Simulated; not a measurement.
Consider the atomization: `C[P+](C)(C)[Cu-][OH]` → 3 C• + Cu• + 10 H• + O• + P•.

Gas-phase electronic energies from the program, PBE0-D4/def2-TZVP geometries. CCSD(T)/CBS adds triple-zeta CCSD(T) − MP2 to the extrapolated MP2 energy (def2 sets, frozen cores). This one scheme is used for every species, atoms too. Functionals use def2-TZVPP. B3LYP here is the variant with VWN-RPA as its local correlation; programs differ in this. HSE06 is defined as in plane-wave codes. No spin–orbit coupling; open shells (•) take unrestricted orbitals. Spin–orbit coupling would lower the free atoms: a little for C, O. Scalar relativity is left out up to krypton. Each species was taken in one conformer, which may not be the lowest.

Problem. What is ΔE at CCSD(T)/CBS? (Estimate.)

Solution. Computed: +59.51 eV.

Problem. What do these levels give: B97M-V, PBE0-D4, B3LYP-D4, revPBE, r2SCAN0, HSE06, MP2/def2-SVP, HF/def2-TZVPP, CCSD/def2-TZVPP, SCS-MP2/def2-QZVPP, MP2/CBS(def2), CCSD/CBS(def2)? (Estimate.)

Solution. The program gave: B97M-V 59.63, PBE0-D4 59.32, B3LYP-D4 59.34, revPBE 58.02, r2SCAN0 58.58, HSE06 59.02, MP2/def2-SVP 56.09, HF/def2-TZVPP 42.35, CCSD/def2-TZVPP 56.86, SCS-MP2/def2-QZVPP 59.57, MP2/CBS(def2) 60.39, CCSD/CBS(def2) 58.53 eV.

Largest T1 diagnostic among the species: 0.022, so the coupled-cluster value is less sure than usual.

At CCSD(T), def2-SVP lies −3.88 eV from the extrapolated value and def2-TZVPP −1.67 eV: correlation converges slowly with the basis, and small sets miss more of it in the bonded molecule than in its fragments. The D4 term adds +0.64 eV with B3LYP and +0.34 eV with PBE0; it sums over pairs of atoms, weighted by their polarisabilities, and B3LYP, whose exchange is more repulsive, gets the larger term.

For atomizations the MP2-based limit and the directly extrapolated one differ by several kJ/mol either way, and by 10 to 25 for some Ge, Se and Sn compounds, so smaller differences from it don't rank the levels.

Wall-clock times of runs on species here (16 atoms): PBE0-D4/def2-TZVPP single point, 2.4 s; B97M-V/def2-TZVPP single point, 3.7 s; B3LYP-D4/def2-TZVPP single point, 5.5 s; PBE0-D4/def2-TZVP relaxation, 18 s; PBE0-D4/def2-TZVP vibrational analysis, 3.1 min. They ran on one NVIDIA H100 GPU, with 2 threads of AMD EPYC 7R13. The hosts and some GPUs were shared, and the program was a development build.
